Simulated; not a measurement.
Results of a calculation; reference values are marked as such.
Spin polarisation of the 5f11 shell in neutral einsteinium. Start: [Rn] 5f(up 5.5, down 5.5) 7s2; electrons of 5f are moved from spin down to spin up, other shells keep equal spins. Code: a radial shooting solver on a logarithmic mesh with Libxc functionals. Model: non-relativistic Kohn-Sham, LDA (Slater exchange, Perdew-Wang correlation), spin-polarised, spherical densities, point nucleus.

| moment (Bohr magnetons) | E - E(0) (eV) | e(5f up) (eV) | e(5f down) (eV) | 7s down minus up (eV) |
|---|---|---|---|---|
| 0 | 0.000 | -13.217 | -13.217 | 0.000 |
| 0.75 | -0.080 | -13.426 | -13.001 | 0.016 |
| 1.5 | -0.319 | -13.627 | -12.776 | 0.033 |
| 2.25 | -0.718 | -13.820 | -12.544 | 0.050 |
| 3 | -1.276 | -14.006 | -12.304 | 0.066 |

At moment 3 the spin-polarisation energy is -1.276 eV and the 5f exchange splitting 1.703 eV, that is 0.568 eV per Bohr magneton; E = -I m^2/4 would give I = 0.567 eV.

Time and hardware: 5 timed runs behind this took 0.2 to 0.22 s of wall time each (median 0.21 s), on one thread (processor not recorded).
